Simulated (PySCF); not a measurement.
Intended: H3Si, charge +1, singlet, at a GFN2-xTB geometry (a state made from the parent by changing its charge), MP2/def2-SVP (PySCF).

The PySCF input:
```python
from pyscf import gto, scf, mp

mol = gto.M(
    atom='''
Si    0.00000000   -0.00000000   -0.00000000
H    -0.00225122    1.46487536   -0.01035909
Hh     1.26905148   -0.73079251   -0.03772063
H    -1.26680026   -0.73408285    0.04807972
''',
    basis='def2-svp',
    charge=1,
    verbose=4,
)

mf = scf.RHF(mol)
mf.kernel()

pt = mp.MP2(mf)
pt.kernel()
print('E(MP2) = %.10f' % pt.e_tot)
```

What the program printed (banner, timings and long lists left out):

```
Traceback (most recent call last):
  File "input.py", line 3, in <module>
  File "site-packages/pyscf/gto/mole.py", line 119, in M
  File "site-packages/pyscf/gto/mole.py", line 2558, in build
  File "site-packages/pyscf/gto/mole.py", line 394, in format_atom
  File "site-packages/pyscf/gto/mole.py", line 394, in <listcomp>
  File "site-packages/pyscf/gto/mole.py", line 373, in str2atm
  File "site-packages/pyscf/data/elements.py", line 1218, in _atom_symbol
RuntimeError: Unsupported atom symbol HH
```

Question: Why isn't this the intended calculation, and what should change?

Answer: The element symbol of atom 3 was typed as Hh. The program stops before any SCF cycle: `RuntimeError: Unsupported atom symbol HH`. Mend: type H.
```diff
-Hh     1.26905148   -0.73079251   -0.03772063
+H     1.26905148   -0.73079251   -0.03772063
```
The mended run converges to -290.34749 Eh.
